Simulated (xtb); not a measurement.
HBFO (SMILES [OH+]=BF), charge +1, singlet, at a GFN2-xTB geometry.

Input for xtb:
```
$ xtb mol.xyz --gfn 2 --chrg 1 --etemp 3000 --json

# file mol.xyz
4

O     -0.00000000    -0.00000000    -1.17560346
B      0.00000000     0.00000000     0.02998249
F      0.00000000     0.00000000     1.26671985
H     -0.00000000    -0.00000000    -2.14556344
```

### Question
What does this run give for the partial charges in atom order, total energy (a free energy at this electronic temperature)?

### Answer

| Item | Result |
|---|---|
| partial charges in atom order | O1 -0.13, B2 0.61, F3 0.02, H4 0.49 |
| total energy (a free energy at this electronic temperature) | -10.116931 Ha |
